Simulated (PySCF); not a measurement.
Method: M06-2X/def2-TZVP in PySCF 2.14.0.

```python
import json, numpy as np
from pyscf import gto, dft
from fastk import lowrank_exchange
atoms = """
B     -0.642385     0.926709    -0.024183
B      0.307430    -0.441593     0.313547
O     -0.184111    -1.559282     0.928530
O      1.634338    -0.527312    -0.004273
H     -1.234259     1.045798    -1.052251
H     -0.755755     1.823612     0.753105
H     -1.112787    -1.522323     1.161312
H      2.001304     0.244549    -0.437335
"""
def scf(charge, spin, dm0=None):
    mol = gto.M(atom=atoms, basis='def2-tzvp', ecp={}, charge=charge, spin=spin, verbose=4, max_memory=3780)
    mf = dft.KS(mol, xc='m062x').density_fit(auxbasis="def2-universal-jkfit")
    mf.grids.level = 4
    mf.conv_tol = 1e-8
    mf.max_cycle = 60
    mf.kernel(dm0)
    if not mf.converged:
        mf = mf.newton().run(mf.mo_coeff, mf.mo_occ).undo_soscf()
    return mf
mf = scf(0, 0)
lowrank_exchange(mf)  # same exchange matrices as the stock routine, built faster for response steps
e, occ = np.ravel(mf.mo_energy), np.ravel(mf.mo_occ)
ev = 27.211386245988
occupied, empty = np.sort(e[occ > 0]) * ev, np.sort(e[occ == 0]) * ev
print("highest occupied levels (eV):", np.round(occupied[-6:], 3))
print("lowest empty levels (eV):", np.round(empty[:6], 3))
res = dict(converged=bool(mf.converged), energy=mf.e_tot, dispersion=float(mf.get_dispersion()) if mf.do_disp() else 0.0, nlc=bool(mf.do_nlc()), nao=mf.mol.nao, cycles=mf.cycles,
           occupied=occupied[-8:].tolist(), empty=empty[:8].tolist(), dipole=mf.dip_moment().tolist(), s2=float(mf.spin_square()[0]),
           mulliken=mf.mulliken_pop(verbose=3)[1].tolist(), meta_lowdin=mf.mulliken_meta(verbose=3)[1].tolist())
mf.grids = dft.gen_grid.Grids(mf.mol).set(level=2).build()  # coarser grid for the response steps
for singlet, n in ((True, 6), (False, 3)):
    td = mf.TDA(); td.singlet = singlet; td.nstates = n; td.conv_tol = 1e-4; td.kernel(); td.analyze(verbose=3)
    res["singlets" if singlet else "triplets"] = dict(e=(td.e * ev).tolist(), converged=np.ravel(td.converged).tolist(), f=td.oscillator_strength().tolist() if singlet else None)
dm = mf.make_rdm1()
res["vertical"] = []
for charge, spin in [(1, 1)]:
    ion = scf(charge, spin, np.array([dm / 2, dm / 2]) if dm.ndim == 2 else dm.sum(0))
    res["vertical"].append(dict(charge=charge, spin=spin, energy=ion.e_tot, converged=bool(ion.converged), s2=float(ion.spin_square()[0]), homo=float(np.ravel(ion.mo_energy)[np.ravel(ion.mo_occ) > 0].max() * ev)))
json.dump(res, open("result.json", "w"))
```

Output (fastk is a local helper that only speeds up exchange builds; the second block of atomic charges is the meta-Löwdin one):

```
nuclear repulsion = 97.806436835481
number of shells = 60
number of NR pGTOs = 216
number of NR cGTOs = 148
basis = def2-tzvp
ecp = {}

******** <class 'pyscf.df.df_jk.DFRKS'> ********
method = DFRKS
initial guess = minao
damping factor = 0
level_shift factor = 0
DIIS = <class 'pyscf.scf.diis.CDIIS'>
diis_start_cycle = 1
diis_space = 8
diis_damp = 0
SCF conv_tol = 1e-08
SCF conv_tol_grad = None
SCF max_cycles = 60
direct_scf = False
XC library pyscf.dft.libxc version 7.1.2
    S. Lehtola, C. Steigemann, M. J. T. Oliveira, and M. A. L. Marques,  SoftwareX 7, 1–5 (2018)
XC functionals = m062x
    Y. Zhao and D. G. Truhlar,  Theor. Chem. Acc. 120, 215 (2008)
    Y. Zhao and D. G. Truhlar,  Theor. Chem. Acc. 120, 215 (2008)
radial grids:
    Treutler-Ahlrichs [JCP 102, 346 (1995); DOI:10.1063/1.469408] (M4) radial grids

becke partition: Becke, JCP 88, 2547 (1988); DOI:10.1063/1.454033
grids dens level: 4
symmetrized grids: False
small_rho_cutoff = 0
Initial guess from minao.
tot grids = 175560
******** <class 'pyscf.df.df.DF'> ********
auxbasis = def2-universal-jkfit
init E= -202.930630947927
  HOMO = -0.334040349099851  LUMO = -0.115735054642943  gap/eV = 5.94039
cycle= 1 E= -202.503096795838  delta_E= 0.428  |g|= 0.785  |ddm|=    2
  HOMO = -0.271178256532719  LUMO = -0.061568710399488  gap/eV = 5.70377
cycle= 2 E= -202.455864766505  delta_E= 0.0472  |g|= 0.983  |ddm|= 0.977
  HOMO = -0.344265195563203  LUMO = -0.0481541734301381  gap/eV = 8.05759
cycle= 3 E= -202.619471631945  delta_E= -0.164  |g|= 0.0426  |ddm|= 0.543
  HOMO = -0.351509218224258  LUMO = -0.051625081370215  gap/eV = 8.16026
cycle= 4 E= -202.619904009039  delta_E= -0.000432  |g|= 0.0129  |ddm|= 0.0566
  HOMO = -0.34948953302224  LUMO = -0.0503024369859304  gap/eV = 8.14130
cycle= 5 E= -202.619945537097  delta_E= -4.15e-05  |g|= 0.00255  |ddm|= 0.0121
  HOMO = -0.349993400187394  LUMO = -0.0504339258875177  gap/eV = 8.15143
cycle= 6 E= -202.619947370603  delta_E= -1.83e-06  |g|= 0.000574  |ddm|= 0.00498
  HOMO = -0.349926751224185  LUMO = -0.0504279911472487  gap/eV = 8.14978
cycle= 7 E= -202.619947485006  delta_E= -1.14e-07  |g|= 8.89e-05  |ddm|= 0.000755
  HOMO = -0.349931563307553  LUMO = -0.0504187904361011  gap/eV = 8.15016
cycle= 8 E= -202.619947489008  delta_E= -4e-09  |g|= 1.83e-05  |ddm|= 0.000273
  HOMO = -0.349935789512916  LUMO = -0.0504241383519641  gap/eV = 8.15013
Extra cycle  E= -202.619947489129  delta_E= -1.21e-10  |g|= 7.75e-06  |ddm|= 3.24e-05
converged SCF energy = -202.619947489129
highest occupied levels (eV): [-13.548 -12.95  -12.924 -11.184 -10.973  -9.522]
lowest empty levels (eV): [-1.372  1.227  1.873  2.743  2.771  3.332]
Dipole moment(X, Y, Z, Debye): -1.27611,  1.83779, -0.45475
 ** Mulliken atomic charges  **
charge of    0B =     -0.23461
charge of    1B =      0.33606
charge of    2O =     -0.41416
charge of    3O =     -0.41418
charge of    4H =      0.03954
charge of    5H =      0.03954
charge of    6H =      0.32390
charge of    7H =      0.32390
 ** Mulliken atomic charges  **
charge of    0B =     -0.10736
charge of    1B =      0.39584
charge of    2O =     -0.52187
charge of    3O =     -0.52187
charge of    4H =      0.02567
charge of    5H =      0.02567
charge of    6H =      0.35195
charge of    7H =      0.35195
tot grids = 66320

******** <class 'pyscf.tdscf.rks.TDA'> for <class 'pyscf.df.df_jk.DFRKS'> ********
nstates = 6 singlet
deg_eia_thresh = 1.000e-03
wfnsym = None
conv_tol = 0.0001
eigh lindep = 1e-12
eigh level_shift = 0
eigh max_cycle = 100

Excitation energies (eV)
[4.19380096 5.47039062 6.65606438 7.58243149 7.82081004 8.25981491]

** Singlet excitation energies and oscillator strengths **
Excited State   1:      4.19380 eV    295.64 nm  f=0.0035
Excited State   2:      5.47039 eV    226.65 nm  f=0.0000
Excited State   3:      6.65606 eV    186.27 nm  f=0.0049
Excited State   4:      7.58243 eV    163.52 nm  f=0.0346
Excited State   5:      7.82081 eV    158.53 nm  f=0.0323
Excited State   6:      8.25981 eV    150.11 nm  f=0.0000

******** <class 'pyscf.tdscf.rks.TDA'> for <class 'pyscf.df.df_jk.DFRKS'> ********
nstates = 3 triplet
deg_eia_thresh = 1.000e-03
wfnsym = None
conv_tol = 0.0001
eigh lindep = 1e-12
eigh level_shift = 0
eigh max_cycle = 100

Excitation energies (eV)
[3.54025714 4.91666049 6.55742998]

** Triplet excitation energies and oscillator strengths **
Excited State   1:      3.54026 eV    350.21 nm  f=0.0000
Excited State   2:      4.91666 eV    252.17 nm  f=0.0000
Excited State   3:      6.55743 eV    189.07 nm  f=0.0000

nuclear repulsion = 97.806436835481
number of shells = 60
number of NR pGTOs = 216
number of NR cGTOs = 148
basis = def2-tzvp
ecp = {}

******** <class 'pyscf.df.df_jk.DFUKS'> ********
method = DFUKS
initial guess = minao
damping factor = 0
level_shift factor = 0
DIIS = <class 'pyscf.scf.diis.CDIIS'>
diis_start_cycle = 1
diis_space = 8
diis_damp = 0
SCF conv_tol = 1e-08
SCF conv_tol_grad = None
SCF max_cycles = 60
direct_scf = False
number electrons alpha = 15  beta = 14
XC library pyscf.dft.libxc version 7.1.2
    S. Lehtola, C. Steigemann, M. J. T. Oliveira, and M. A. L. Marques,  SoftwareX 7, 1–5 (2018)
XC functionals = m062x
    Y. Zhao and D. G. Truhlar,  Theor. Chem. Acc. 120, 215 (2008)
    Y. Zhao and D. G. Truhlar,  Theor. Chem. Acc. 120, 215 (2008)
radial grids:
    Treutler-Ahlrichs [JCP 102, 346 (1995); DOI:10.1063/1.469408] (M4) radial grids

becke partition: Becke, JCP 88, 2547 (1988); DOI:10.1063/1.454033
grids dens level: 4
symmetrized grids: False
small_rho_cutoff = 0
tot grids = 175560
******** <class 'pyscf.df.df.DF'> ********
auxbasis = def2-universal-jkfit
init E= -202.619947489129
  alpha nocc = 15  HOMO = -0.349933957522374  LUMO = -0.0504211715908802
  beta  nocc = 14  HOMO = -0.403256944354417  LUMO = -0.349933957522371

WARN: HOMO -0.349933957522374 >= LUMO -0.349933957522371

cycle= 1 E= -202.181085617997  delta_E= 0.439  |g|= 0.24  |ddm|= 0.521
  alpha nocc = 15  HOMO = -0.70911650339801  LUMO = -0.349805444940529
  beta  nocc = 14  HOMO = -0.70433638870808  LUMO = -0.528193654190712
  HOMO = -0.704336388708  LUMO = -0.528193654191  gap/eV = 4.79309
cycle= 2 E= -202.211288914386  delta_E= -0.0302  |g|= 0.146  |ddm|= 0.432
  alpha nocc = 15  HOMO = -0.656145776171489  LUMO = -0.294418226407547
  beta  nocc = 14  HOMO = -0.658528077753213  LUMO = -0.457527634006013
  HOMO = -0.656145776171  LUMO = -0.457527634006  gap/eV = 5.40467
cycle= 3 E= -202.221965602471  delta_E= -0.0107  |g|= 0.0146  |ddm|= 0.115
  alpha nocc = 15  HOMO = -0.652481029465383  LUMO = -0.287763514924119
  beta  nocc = 14  HOMO = -0.654988424431882  LUMO = -0.449706921624049
  HOMO = -0.652481029465  LUMO = -0.449706921624  gap/eV = 5.51776
cycle= 4 E= -202.22210925417  delta_E= -0.000144  |g|= 0.00893  |ddm|= 0.0268
  alpha nocc = 15  HOMO = -0.652718351283364  LUMO = -0.287261821986338
  beta  nocc = 14  HOMO = -0.655969770642948  LUMO = -0.448692694855264
  HOMO = -0.652718351283  LUMO = -0.448692694855  gap/eV = 5.55182
cycle= 5 E= -202.222144769404  delta_E= -3.55e-05  |g|= 0.00471  |ddm|= 0.00711
  alpha nocc = 15  HOMO = -0.653174440533906  LUMO = -0.287830800580632
  beta  nocc = 14  HOMO = -0.655089081444874  LUMO = -0.448641927622582
  HOMO = -0.653174440534  LUMO = -0.448641927623  gap/eV = 5.56561
cycle= 6 E= -202.222159757596  delta_E= -1.5e-05  |g|= 0.00221  |ddm|= 0.00437
  alpha nocc = 15  HOMO = -0.653366370165961  LUMO = -0.287478361563313
  beta  nocc = 14  HOMO = -0.655578609222734  LUMO = -0.448579315477151
  HOMO = -0.653366370166  LUMO = -0.448579315477  gap/eV = 5.57254
cycle= 7 E= -202.222164089034  delta_E= -4.33e-06  |g|= 0.000577  |ddm|= 0.0023
  alpha nocc = 15  HOMO = -0.65339000698194  LUMO = -0.287422190450826
  beta  nocc = 14  HOMO = -0.655616575923495  LUMO = -0.44855995125172
  HOMO = -0.653390006982  LUMO = -0.448559951252  gap/eV = 5.57371
cycle= 8 E= -202.222165097557  delta_E= -1.01e-06  |g|= 0.000216  |ddm|= 0.00153
  alpha nocc = 15  HOMO = -0.653357127051556  LUMO = -0.287355938235347
  beta  nocc = 14  HOMO = -0.655628862836282  LUMO = -0.448545901838497
  HOMO = -0.653357127052  LUMO = -0.448545901838  gap/eV = 5.57320
cycle= 9 E= -202.222165193971  delta_E= -9.64e-08  |g|= 4.92e-05  |ddm|= 0.000554
  alpha nocc = 15  HOMO = -0.653347240237319  LUMO = -0.287340777745939
  beta  nocc = 14  HOMO = -0.655634435156686  LUMO = -0.448540935762377
  HOMO = -0.653347240237  LUMO = -0.448540935762  gap/eV = 5.57306
cycle= 10 E= -202.222165197204  delta_E= -3.23e-09  |g|= 1.14e-05  |ddm|= 9.83e-05
  alpha nocc = 15  HOMO = -0.653345119203615  LUMO = -0.287339286028921
  beta  nocc = 14  HOMO = -0.655633831035338  LUMO = -0.448539019243139
  HOMO = -0.653345119204  LUMO = -0.448539019243  gap/eV = 5.57306
Extra cycle  E= -202.222165197331  delta_E= -1.26e-10  |g|= 8.53e-06  |ddm|= 1.54e-05
converged SCF energy = -202.222165197331  <S^2> = 0.75577345  2S+1 = 2.0057651
```

Cost: very roughly 8 core-minutes.
